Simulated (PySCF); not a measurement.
One of the candidates below gave these computed data.

All candidates are C6H9NS.

| technique | computed result |
| --- | --- |
| UV, strongest line | among the 6 lowest singlet transitions: S5 at 7.56 eV (164 nm, f = 0.113) [TDDFT wB97X-D/def2-SVPD] |
| Polarisability | 94.8 au [wB97X-D/def2-SVPD] |
| UV, first state | lowest singlet excitation: 5.63 eV (220 nm, f = 0.002) [TDDFT wB97X-D/def2-SVPD] |
| Dipole | 3.08 D [wB97X-D/def2-SVPD] |
| Rotational structure | rotational constants A, B, C: 3.815, 0.850, 0.750 GHz [PBE0-D3(BJ)/def2-SVP] |

The electronic properties come from PySCF, for the isolated species, density fitting. Levels stand in brackets. One conformer (not necessarily the lowest) at the PBE0-D3(BJ)/def2-SVP geometry, without solvent, vibrations or thermal averaging.

Question: Which candidate is it?
A. `C[C@@H](S)[C@@H]1C[C@H]1C#N`
B. `C#CCN(C)C(C)=S`
C. `CSc1cccn1C`
D. `CC#CCN(C)C=S`

Answer: A. It is `C[C@@H](S)[C@@H]1C[C@H]1C#N`. Numbering: `[CH3:1][C@@H:2]([SH:3])[C@@H:4]1[CH2:5][C@H:6]1[C:7]#[N:8]`. Its formula, C6H9NS, gives 3 degrees of unsaturation: 1 ring and 2 π bonds in the structure found. The optimised geometry has point group C1 and is an asymmetric top.

The others, at the same levels:
- `C#CCN(C)C(C)=S` fails: its computed lowest singlet excitation is 3.49 eV (355 nm, f = 0.000) (against 5.63 eV), strongest line among the 6 lowest singlet transitions is S2 at 5.09 eV (243 nm, f = 0.274) (against S5 at 7.56 eV) and static isotropic polarisability is 104.0 au (against 94.8 au).
- `CC#CCN(C)C=S` fails: its computed lowest singlet excitation is 3.51 eV (353 nm, f = 0.000) (against 5.63 eV), strongest line among the 6 lowest singlet transitions is S2 at 5.18 eV (239 nm, f = 0.307) (against S5 at 7.56 eV) and static isotropic polarisability is 107.3 au (against 94.8 au).
- `CSc1cccn1C` fails: its computed lowest singlet excitation is 5.04 eV (246 nm, f = 0.000) (against 5.63 eV), strongest line among the 6 lowest singlet transitions is S3 at 5.81 eV (214 nm, f = 0.300) (against S5 at 7.56 eV) and static isotropic polarisability is 99.0 au (against 94.8 au).

Each candidate is one conformer, not necessarily the lowest. The conformers computed, where there is a choice (atom-mapped SMILES and torsion angles):
- `[CH3:1][C@@H:2]([SH:3])[C@@H:4]1[CH2:5][C@H:6]1[C:7]#[N:8]`: C1–C2–C4–C5 154°, H–S3–C2–C1 61°
- `[CH:1]#[C:2][CH2:3][N:4]([CH3:5])[C:6]([CH3:7])=[S:8]`: C2–C3–N4–C5 58°, C3–N4–C6–C7 179°
- `[CH3:1][C:2]#[C:3][CH2:4][N:5]([CH3:6])[CH:7]=[S:8]`: C3–C4–N5–C6 62°, C4–N5–C7–S8 -1°
- `[CH3:1][S:2][c:3]1[cH:4][cH:5][cH:6][n:7]1[CH3:8]`: C1–S2–C3–C4 1°

Wall-clock times with 17 atoms in the input: TDDFT wB97X-D/def2-SVPD (4 runs), 82 s to 2.7 min each; PBE0-D3(BJ)/def2-SVP geometry optimisation, 2.2 min. They ran on one thread (processor not recorded). The times give a sense of scale, and aren't a controlled comparison.
